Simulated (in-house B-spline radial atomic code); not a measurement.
# Ionising Bk⁶⁺ with different functionals

Computed with an all-electron radial atomic-structure program (B-spline basis): four-component Dirac-Coulomb Hamiltonian, Fermi nucleus of rms radius 5.81532 fm, spin-restricted, spherical fractional occupations for the functionals, and exact exchange of hybrids averaged over the configuration. The ionisation energy is the difference of two self-consistent energies, [Rn] 5f5 → [Rn] 5f4, without Breit or QED terms; ε is the level of the shell that loses the electron (mean over j). The electron is taken from both j subshells in proportion to 2j + 1, so the result is a j average, not the step between ground levels.

```
 method                    rung  ΔSCF (eV)  -ε(5f) (eV)
   PBE0           global hybrid      91.51        84.91
  B3LYP           global hybrid      91.47        84.30
  HSE06  range-separated hybrid      91.45        84.44
LC-wPBE  range-separated hybrid      91.57        87.52
```

Q: Among the functionals, which spreads more, the ΔSCF values or the orbital energies?

A: The orbital energies: ΔSCF values span about 0.11 eV and the orbital energies 3.22 eV; here energy differences depend much less on the functional than eigenvalues do.

Q: How do they compare with the NIST value?

A: NIST lists 90 eV ± 2 (tabulated theory, ground level to ground level). Errors run from +1.45 to +1.57 eV; all lie within about twice that uncertainty, so the table can't rank the methods.

Run times: 4 timed runs behind this took 5.3 to 22 s of wall time each, on one thread (processor not recorded).
